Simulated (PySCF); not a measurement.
**How exact exchange moves a shielding**

Molecule: `ClC[SiH2][GeH3]`, CH$_{7}$ClGeSi.

Atom-mapped SMILES (the numbers label the heavy atoms): `[Cl:1][CH2:2][SiH2:3][GeH3:4]`. Hydrogens are named by the atom that carries them.

GIAO shieldings (ppm, equivalent atoms averaged) in PySCF on the PBE0-D3(BJ)/def2-SVP geometry, basis pcSseg-2, gas phase, non-relativistic:

| functional | exact exchange (%) | σ(Cl1) | σ(C2) | σ(Si3) | σ(Ge4) |
| --- | --- | --- | --- | --- | --- |
| BLYP | 0 | 847.7 | 140.5 | 366.2 | 1600.0 |
| BP86 | 0 | 860.2 | 146.0 | 379.7 | 1622.2 |
| PBE | 0 | 860.2 | 146.5 | 382.4 | 1634.5 |
| B3LYP | 20 | 876.0 | 146.7 | 379.8 | 1639.4 |
| PBE0 | 25 | 893.7 | 153.5 | 398.3 | 1680.4 |
| BHandHLYP | 50 | 912.0 | 154.1 | 398.9 | 1695.2 |
| HF | 100 | 963.2 | 165.1 | 433.4 | 1781.9 |

(1) Fit each shielding as a line in the percentage of exact exchange.

(2) What does the line predict for mPW1PW91 (25 %), and what does the run give?

## Answers

(1) σ(Cl1) = 857.6 + 1.08 x (rms 5.5 ppm); σ(C2) = 144.6 + 0.21 x (rms 2.4 ppm); σ(Si3) = 375.6 + 0.56 x (rms 6.6 ppm); σ(Ge4) = 1619.7 + 1.62 x (rms 13.2 ppm). The functionals also differ in their semilocal parts, which the line can't hold; Hartree–Fock has no correlation at all.

(2) σ(Cl1): 884.6 predicted, 892.2 computed; σ(C2): 149.8 predicted, 152.6 computed; σ(Si3): 389.6 predicted, 396.0 computed; σ(Ge4): 1660.2 predicted, 1671.2 computed ppm.

Run times: 8 timed runs behind this (inputs of 11 atoms) took 24 to 44 s of wall time each (median 34 s), on one thread of Arm Neoverse V1. Of these: HF/pcSseg-2 NMR shielding, 24 s; BHandHLYP/pcSseg-2 NMR shielding, 34 s; PBE0/pcSseg-2 NMR shielding, 34 s; mPW1PW91/pcSseg-2 NMR shielding, 34 s; PBE/pcSseg-2 NMR shielding, 44 s; BP86/pcSseg-2 NMR shielding, 44 s. Each time covers all that its run computed. The hosts were shared with other jobs.
